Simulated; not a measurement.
Calculated with an electronic-structure code (gas phase, PBE0-D4/def2-TZVP geometries, no zero-point term in ΔE). CBS: MP2 limit from def2 TZ/QZ plus the TZ coupled-cluster correction, frozen cores. Functionals use def2-TZVPP. B3LYP here is the variant with VWN-RPA as its local correlation; programs differ in this. Each species was taken in one conformer, which may not be the lowest. Close contacts that the SMILES don't draw, and that count in the energies: Cl···B 2.09 Å in `BC(C)(C)Cl`.

Consider the ligand exchange at a B–C bond: `BC(C)(C)Cl` + `CB(N)N` → `BNB(C)N` + `CC(C)Cl`.

```csv
level,ΔE (kJ/mol),difference from CCSD(T)/CBS
r2SCAN-D4,-108.8,8.4
PBE0-D4,-109.6,7.6
B3LYP-D4,-119.1,-1.9
ωB97M-V,-114.6,2.6
B3LYP,-122.8,-5.6
SCS-MP2/def2-TZVPP,-121.2,-4.0
CCSD/def2-TZVPP,-122.8,-5.6
HF/def2-QZVPP,-143.7,-26.5
HF/CBS(def2),-143.8,-26.6
MP2/CBS(def2),-113.4,3.8
CCSD(T)/CBS,-117.2,0
```

Largest T1 diagnostic among the species: 0.012.

From PBE to PBE0 (25 % exact exchange), in def2-TZVPP and without D4, ΔE moves by −5.4 kJ/mol. The D4 term adds +3.7 kJ/mol with B3LYP and +1.9 kJ/mol with PBE0; it sums over pairs of atoms, weighted by their polarisabilities, and B3LYP, whose exchange is more repulsive, gets the larger term.

CCSD(T)/CBS has its own doubt, a few kJ/mol and more with outer-core shells, so smaller differences from it don't rank the levels.

Wall times of runs on species here (11 to 13 atoms): PBE0-D4/def2-TZVPP single point (4 runs), 2.8 to 4.5 s each on 2 to 4 threads; CCSD(T)/def2-TZVPP single point (4 runs), 4 s to 6.8 min each on 2 to 4 threads, plus one NVIDIA H100 GPU for one of the runs. They ran on AMD EPYC 7R13 or Arm Neoverse V1. The hosts and some GPUs were shared, and the program was a development build.
